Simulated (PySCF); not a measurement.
Geometry:
```
atom   x (Å)   y (Å)   z (Å)
 Zr1  -0.724   0.023  -0.722
  S2  -0.784  -0.035   2.105
  C3  -1.923  -1.416   2.341
  C4  -1.867   1.376   2.411
  H5  -2.807  -1.281   1.702
  H6  -2.210  -1.498   3.398
  H7  -1.384  -2.318   2.026
  H8  -2.755   1.311   1.766
  H9  -2.153   1.415   3.471
 H10  -1.293   2.272   2.143
 F11  -0.493   0.050  -2.636
 S12   2.104  -0.029  -0.765
 C13   2.416   1.398  -1.826
 C14   2.354  -1.393  -1.920
 H15   1.779   1.344  -2.720
 H16   3.478   1.443  -2.102
 H17   2.142   2.285  -1.240
 H18   1.722  -1.249  -2.808
 H19   3.414  -1.470  -2.198
 H20   2.036  -2.304  -1.396
 F21  -2.639   0.050  -0.504
 F22  -0.248   1.845  -0.240
 F23  -0.307  -1.829  -0.308
```

Geometry: PBE0-D3(BJ)/def2-SVP; GIAO shifts from PySCF 2.14.0 with density-fitted response routines, gas phase, scalar relativity only through the core potential, averaged over equivalent atoms.

At KT2/pcSseg-1 (def2-TZVP on Zr) (284 basis functions):
```csv
atoms,δ (ppm)
S2/S12,-39.7
C3/C4/C13/C14,24.1
H5/H6/H7/H8/H9/H10/H15/H16/H17/H18/H19/H20,2.30
F11/F21,131.5
F22/F23,126.7
```

Chemical shifts δ = σref − σ; ³³S (σ = 518.69 ppm) vs CS2; ¹³C (σ = 183.22 ppm), ¹H (σ = 31.18 ppm) against TMS; ¹⁹F (σ = 138.57 ppm) against CFCl3, all at this level.

**Question.** What do these become at PBE0/pcSseg-1 (def2-TZVP on Zr)?

**Answer.** 
| atoms | δ at PBE0/pcSseg-1 (def2-TZVP on Zr) | change |
| --- | --- | --- |
| S2/S12 | -73.1 | -33.4 |
| C3/C4/C13/C14 | 22.8 | -1.3 |
| H5/H6/H7/H8/H9/H10/H15/H16/H17/H18/H19/H20 | 2.27 | -0.03 |
| F11/F21 | 132.3 | +0.8 |
| F22/F23 | 121.3 | -5.4 |

δ = σ(ref) − σ, references computed at the same level: CS2 for ³³S (σref 495.66); TMS for ¹³C (σref 184.41) and ¹H (σref 31.27); CFCl3 for ¹⁹F (σref 177.25).

The largest change is at S2/S12 (sulfur bonded to 2 C, Zr). Cost: 284 basis functions.

Zr is described by an effective core potential, so it has no shielding of its own here; spin–orbit effects on the atoms bonded to it, which can be large, are absent, and the values of these neighbours are rough. Unscaled 19F shifts against computed CFCl3 carry errors that often reach 10 to 50 ppm.

Wall time of the runs with 23 atoms in the input: KT2/pcSseg-1 Zr:def2-TZVP NMR shielding, 55 s; PBE0/pcSseg-1 Zr:def2-TZVP NMR shielding, 60 s. They ran on 2 threads of Intel Xeon 6975P-C. The times give a sense of scale, and aren't a controlled comparison. The hosts were shared with other jobs.
